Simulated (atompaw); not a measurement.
## LDA (PW92) PAW (atompaw) dataset for californium, scalar-relativistic all-electron reference.

- Element: californium
- Generator: atompaw 4.2.0.5
- Type: PAW
- Functional: LDA (PW92)
- Relativity: scalar-relativistic
- Frozen core: [Xe] 4f14 5d10
- Valence charge: 20
- Reference configuration: 5f10 6s2 6p6 6d0 7s1.75 7p0 (charge +0.25)
- Partial waves: 6s (bound); 7s (bound); 6p (bound); 7p (bound, empty); 6d (bound, empty); 6d channel at 0.4 Ry; 5f (bound); 5f channel at 0.05 Ry
- Local potential: troulliermartins scheme with l = 4 at -0.5 Ry, radius 2.95 bohr
- Core correction: smooth core density matched at 2.80 bohr
- Augmentation charge: besselshape compensation charge, radius 2.60 bohr; PAW radius 3.00 bohr; waves and projectors: bloechl

All-electron outer shells of the reference configuration (LDA (PW92), scalar-relativistic, ld1.x):

```json
{"shell": "5p", "level (eV)": "-263.74", "outermost node (bohr)": "0.37", "outermost maximum (bohr)": "0.63"}
{"shell": "5d", "level (eV)": "-128.02", "outermost node (bohr)": "0.39", "outermost maximum (bohr)": "0.71"}
{"shell": "6s", "level (eV)": "-58.15", "outermost node (bohr)": "0.69", "outermost maximum (bohr)": "1.18"}
{"shell": "6p", "level (eV)": "-25.92", "outermost node (bohr)": "0.79", "outermost maximum (bohr)": "1.44"}
{"shell": "5f", "level (eV)": "-5.79", "outermost node (bohr)": "0.38", "outermost maximum (bohr)": "0.87"}
{"shell": "7s", "level (eV)": "-5.48", "outermost node (bohr)": "1.56", "outermost maximum (bohr)": "3.21"}
{"shell": "6d", "level (eV)": "-2.28", "outermost node (bohr)": "0.95", "outermost maximum (bohr)": "2.38"}
{"shell": "7p", "level (eV)": "-1.93", "outermost node (bohr)": "2.04", "outermost maximum (bohr)": "4.78"}
```

(1) Estimate the cutoffs (Ry, on a coarse ladder) from which the occupation-weighted sum of valence levels, in a spherical-Bessel basis at the reference potential, stays within 10 and 1 mRy of its value at 400 Ry.

(2) What does a ghost test show?

(3) Is the overlap operator S = 1 + Σ q|β⟩⟨β| positive definite (Bessel basis up to 400 Ry)?

(4) Which valence shell sets the plane-wave cutoff?

Results:

(1) 30 Ry and 35 Ry.

(2) No extra level below or beside the all-electron valence levels (s, p, d, f tested). The logarithmic derivative shows an extra or strongly shifted pseudo pole above the reference energy (d near 1.39 Ry).

(3) Barely: its lowest eigenvalue is 0.017 (d channel).

(4) 5f: its level needs 30 Ry to come within 1 mRy, against 15 Ry for 6p.

Cost: the atompaw run behind this needed 17 s of wall time on one thread (processor not recorded).
